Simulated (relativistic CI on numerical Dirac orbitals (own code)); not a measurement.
Sg64+: computed level list

Calculated at this level of theory: Dirac-Coulomb-Breit CI, orbitals from a KLI potential per configuration, model QED, unscaled Slater integrals (own radial code, finite nucleus).

Configuration list (outside the closed core [Ar] 3d10): 4s2 4p6 4d6, 4s2 4p6 4d5 4f, 4s2 4p5 4d7, 4s2 4p5 4d6 4f, 4s 4p6 4d7, 4s 4p6 4d6 4f, 4s2 4p6 4d5 5s, 4s2 4p6 4d4 4f 5s, 4s2 4p6 4d5 5d, 4s2 4p6 4d5 6s, 4s 4p6 4d6 5s, 4p6 4d8, 4p5 4d9, 4p5 4d8 4f, 4s2 4p6 4d4 5s2, 4s2 4p6 4d3 4f 5s2, 4s2 4p5 4d4 4f 5s2, 4s 4p6 4d4 4f 5s2. Double excitations out of closed p, d and f shells are left out; levels of such configurations are missing from the list, as are those of other unlisted configurations, and high levels can miss mixing partners.

The lowest level is 4s2 4p6 4d6 3F_4, with 42 % of that term; Hund's rules for 4s2 4p6 4d6 give 5D with J = 4, of which the calculation keeps J, while another term leads.

| No. | Configuration | Term | J | E (cm⁻¹) | % | Landé g | jj configuration (%) |
| --- | --- | --- | --- | --- | --- | --- | --- |
| 1 | 4s2 4p6 4d6 | 3F | 4 | 0 | 42 | 1.207 | 4d5/2^2 (99) |
| 2 | 4s2 4p6 4d6 | 3P | 2 | 46133 | 35 | 1.220 | 4d5/2^2 (99) |
| 3 | 4s2 4p6 4d6 | 3P | 0 | 165911 | 59 |  | 4d5/2^2 (98) |
| 4 | 4s2 4p6 4d6 | 5D | 3 | 906273 | 53 | 1.303 | 4d3/2^3 4d5/2^3 (99) |
| 5 | 4s2 4p6 4d6 | 5D | 4 | 907154 | 46 | 1.186 | 4d3/2^3 4d5/2^3 (99) |
| 6 | 4s2 4p6 4d6 | 5D | 1 | 936576 | 39 | 1.196 | 4d3/2^3 4d5/2^3 (99) |
| 7 | 4s2 4p6 4d6 | 3G | 5 | 951817 | 62 | 1.127 | 4d3/2^3 4d5/2^3 (99) |
| 8 | 4s2 4p6 4d6 | 3H | 6 | 952042 | 62 | 1.093 | 4d3/2^3 4d5/2^3 (99) |
| 9 | 4s2 4p6 4d6 | 3F | 2 | 995141 | 46 | 1.006 | 4d3/2^3 4d5/2^3 (99) |
| 10 | 4s2 4p6 4d6 | 3D | 3 | 1004513 | 34 | 1.067 | 4d3/2^3 4d5/2^3 (99) |
| 11 | 4s2 4p6 4d6 | 3P | 0 | 1048453 | 53 |  | 4d3/2^3 4d5/2^3 (98) |
| 12 | 4s2 4p6 4d6 | 3P | 1 | 1085486 | 75 | 1.296 | 4d3/2^3 4d5/2^3 (99) |
| 13 | 4s2 4p6 4d6 | 1G | 4 | 1086088 | 50 | 1.049 | 4d3/2^3 4d5/2^3 (99) |
| 14 | 4s2 4p6 4d6 | 3F | 3 | 1091987 | 59 | 1.056 | 4d3/2^3 4d5/2^3 (99) |
| 15 | 4s2 4p6 4d6 | 1D | 2 | 1095624 | 30 | 1.119 | 4d3/2^3 4d5/2^3 (98) |
| 16 | 4s2 4p6 4d6 | 5D | 2 | 1843653 | 66 | 1.413 | 4d3/2^2 4d5/2^4 (99) |
| 17 | 4s2 4p6 4d6 | 5D | 0 | 1859340 | 67 |  | 4d3/2^2 4d5/2^4 (99) |
| 18 | 4s2 4p6 4d6 | 3H | 4 | 1874212 | 41 | 1.107 | 4d3/2^2 4d5/2^4 (99) |
| 19 | 4s2 4p6 4d6 | 5D | 3 | 1887890 | 38 | 1.200 | 4d3/2^2 4d5/2^4 (99) |
| 20 | 4s2 4p6 4d6 | 3H | 5 | 1898474 | 62 | 1.084 | 4d3/2^2 4d5/2^4 (99) |
| 21 | 4s2 4p6 4d6 | 1I | 6 | 1916456 | 62 | 1.051 | 4d3/2^2 4d5/2^4 (99) |
| 22 | 4s2 4p6 4d6 | 3F | 3 | 1939425 | 43 | 0.994 | 4d3/2^2 4d5/2^4 (99) |
| 23 | 4s2 4p6 4d6 | 3D | 1 | 1943020 | 51 | 0.976 | 4d3/2^2 4d5/2^4 (99) |
| 24 | 4s2 4p6 4d6 | 1G | 4 | 1958135 | 47 | 1.035 | 4d3/2^2 4d5/2^4 (99) |
| 25 | 4s2 4p6 4d6 | 3F | 2 | 1967093 | 35 | 1.047 | 4d3/2^2 4d5/2^4 (99) |
| 26 | 4s2 4p6 4d6 | 3F | 2 | 2038288 | 62 | 0.916 | 4d3/2^2 4d5/2^4 (99) |
| 27 | 4s2 4p6 4d6 | 3F | 4 | 2060459 | 62 | 1.155 | 4d3/2^2 4d5/2^4 (99) |
| 28 | 4s2 4p6 4d6 | 1D | 2 | 2152383 | 70 | 1.030 | 4d3/2^2 4d5/2^4 (99) |
| 29 | 4s2 4p6 4d6 | 1S | 0 | 2259184 | 76 |  | 4d3/2^2 4d5/2^4 (99) |
| 30 | 4s2 4p6 4d5 4f | 3H° | 4 | 2768290 | 22 | 1.022 | 4d5/2 4f5/2 (99) |

Energies count from the lowest computed level; ° marks odd parity. Filled j subshells are mostly left out of the jj labels.

The mean weight of the leading LS term, summed over parents, in these 30 levels is 52 %, and that of the leading jj configuration (from the same eigenvectors) 99 %, so jj coupling describes them better and the LS labels are nominal.

At this charge energies of transitions that change n are usually good to better than 1 %, and those within a shell (Δn = 0) to a few per cent.

LS names give the leading component of a level, which can be under half, so a name can repeat, a term be missing and a line seem to break the LS rules.

Timing: the run behind this took 8.6 s of wall time on one thread of AMD EPYC 7R13 (Zen 3). The host was shared with other jobs, which can slow a run.
